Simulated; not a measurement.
Consider the formal exchange of groups at the Si–C bond: `O[SiH2]C#C[SiH3]` + `COCO` → `OCO[SiH2]O` + `CC#C[SiH3]`.

Program: an electronic-structure code. Geometries: PBE0-D4/def2-TZVP. ΔE: electronic, gas phase. CBS: MP2 limit from def2 TZ/QZ plus the TZ coupled-cluster correction, frozen cores. This one scheme is used for every species. Functionals use def2-TZVPP. B3LYP here is the variant with VWN-RPA as its local correlation; programs differ in this. One conformer a species, not always the lowest.

`O[SiH2]C#C[SiH3]`:

Cartesian coordinates in Å:
```
O 0.887 2.766 1.019
Si 1.044 1.894 -0.363
C 0.266 0.245 -0.201
C -0.264 -0.844 -0.097
Si -1.051 -2.484 0.060
H 0.007 2.880 1.380
H 0.399 2.563 -1.521
H 2.496 1.739 -0.589
H -1.946 -2.710 -1.100
H 0.001 -3.529 0.095
H -1.839 -2.522 1.316
```

`COCO`:

Z-matrix (Å, degrees):
```
C
O 1 1.410
H 1 1.090 2 107.2
H 1 1.098 2 110.9 3 118.9
H 1 1.094 2 111.6 3 -119.7
C 2 1.391 1 113.3 3 -179.1
O 6 1.398 2 113.5 1 -67.9
H 6 1.095 2 105.4 1 169.5
H 6 1.097 2 111.0 1 50.4
H 7 0.962 6 108.0 2 -64.4
```

`OCO[SiH2]O`:

Z-matrix (Å, degrees):
```
C
O 1 1.396
O 1 1.400 2 112.3
H 1 1.095 2 111.0 3 117.7
H 1 1.095 2 107.0 3 -122.6
Si 2 1.652 1 121.0 3 -61.7
H 3 0.962 1 108.1 2 -67.2
O 6 1.638 2 113.5 1 73.7
H 6 1.474 2 106.5 1 -169.6
H 6 1.489 2 106.9 1 -48.3
H 8 0.960 6 115.4 2 -61.2
```

`CC#C[SiH3]`:

```xyz
10

C     1.703   -1.357    0.497
C     0.599   -0.479    0.174
C    -0.324    0.254   -0.096
Si   -1.706    1.359   -0.498
H     2.612   -0.782    0.691
H     1.907   -2.045   -0.327
H     1.481   -1.950    1.388
H    -2.994    0.694   -0.177
H    -1.681    1.694   -1.944
H    -1.597    2.612    0.292
```

```json
{"level": "PBE-D4", "ΔE (kJ/mol)": "-134.0", "difference from CCSD(T)/CBS": "3.9"}
{"level": "r2SCAN-D4", "ΔE (kJ/mol)": "-141.1", "difference from CCSD(T)/CBS": "-3.2"}
{"level": "PBE0-D4", "ΔE (kJ/mol)": "-138.9", "difference from CCSD(T)/CBS": "-1.0"}
{"level": "B3LYP-D4", "ΔE (kJ/mol)": "-138.6", "difference from CCSD(T)/CBS": "-0.7"}
{"level": "ωB97X-V", "ΔE (kJ/mol)": "-138.8", "difference from CCSD(T)/CBS": "-0.9"}
{"level": "ωB97M-V", "ΔE (kJ/mol)": "-141.3", "difference from CCSD(T)/CBS": "-3.4"}
{"level": "B2PLYP", "ΔE (kJ/mol)": "-138.6", "difference from CCSD(T)/CBS": "-0.7"}
{"level": "PBE", "ΔE (kJ/mol)": "-132.8", "difference from CCSD(T)/CBS": "5.1"}
{"level": "r2SCAN", "ΔE (kJ/mol)": "-140.9", "difference from CCSD(T)/CBS": "-3.0"}
{"level": "PBE0", "ΔE (kJ/mol)": "-137.9", "difference from CCSD(T)/CBS": "0.0"}
{"level": "B3LYP", "ΔE (kJ/mol)": "-136.6", "difference from CCSD(T)/CBS": "1.3"}
{"level": "HF/def2-TZVPP", "ΔE (kJ/mol)": "-140.4", "difference from CCSD(T)/CBS": "-2.5"}
{"level": "MP2/def2-TZVPP", "ΔE (kJ/mol)": "-142.3", "difference from CCSD(T)/CBS": "-4.4"}
{"level": "SCS-MP2/def2-TZVPP", "ΔE (kJ/mol)": "-137.8", "difference from CCSD(T)/CBS": "0.1"}
{"level": "CCSD/def2-TZVPP", "ΔE (kJ/mol)": "-138.0", "difference from CCSD(T)/CBS": "-0.1"}
{"level": "CCSD(T)/def2-TZVPP", "ΔE (kJ/mol)": "-136.4", "difference from CCSD(T)/CBS": "1.5"}
{"level": "HF/def2-QZVPP", "ΔE (kJ/mol)": "-141.0", "difference from CCSD(T)/CBS": "-3.1"}
{"level": "MP2/def2-QZVPP", "ΔE (kJ/mol)": "-143.4", "difference from CCSD(T)/CBS": "-5.5"}
{"level": "SCS-MP2/def2-QZVPP", "ΔE (kJ/mol)": "-138.9", "difference from CCSD(T)/CBS": "-1.0"}
{"level": "HF/CBS(def2)", "ΔE (kJ/mol)": "-141.1", "difference from CCSD(T)/CBS": "-3.2"}
{"level": "MP2/CBS(def2)", "ΔE (kJ/mol)": "-143.8", "difference from CCSD(T)/CBS": "-5.9"}
{"level": "CCSD/CBS(def2)", "ΔE (kJ/mol)": "-139.5", "difference from CCSD(T)/CBS": "-1.6"}
{"level": "CCSD(T)/CBS", "ΔE (kJ/mol)": "-137.9", "difference from CCSD(T)/CBS": "0"}
```

Largest T1 diagnostic among the species: 0.012.

From PBE to PBE0 (25 % exact exchange), in def2-TZVPP and without D4, ΔE moves by −5.1 kJ/mol.

CCSD(T)/CBS has its own doubt, a few kJ/mol and more with outer-core shells, so smaller differences from it don't rank the levels.

Wall times of runs on species here (10 to 11 atoms): PBE-D4/def2-TZVPP single point (4 runs), 2.4 to 3.1 s each on 2 to 4 threads; B3LYP-D4/def2-TZVPP single point (4 runs), 3.7 to 5 s each on 2 to 4 threads; wB97X-V/def2-TZVPP single point (4 runs), 6.5 to 9.5 s each on 2 to 4 threads; MP2/def2-QZVPP single point (3 runs), 23 to 29 s each on 2 to 4 threads; CCSD(T)/def2-QZVPP single point, 31 s on one NVIDIA H100 GPU, with 2 threads; PBE0-D4/def2-TZVP vibrational analysis (2 runs), 2.5 to 2.7 min each on 2 to 4 threads. They ran on AMD EPYC 7R13 or Arm Neoverse V1. The hosts and some GPUs were shared with other jobs. The program was a development build.
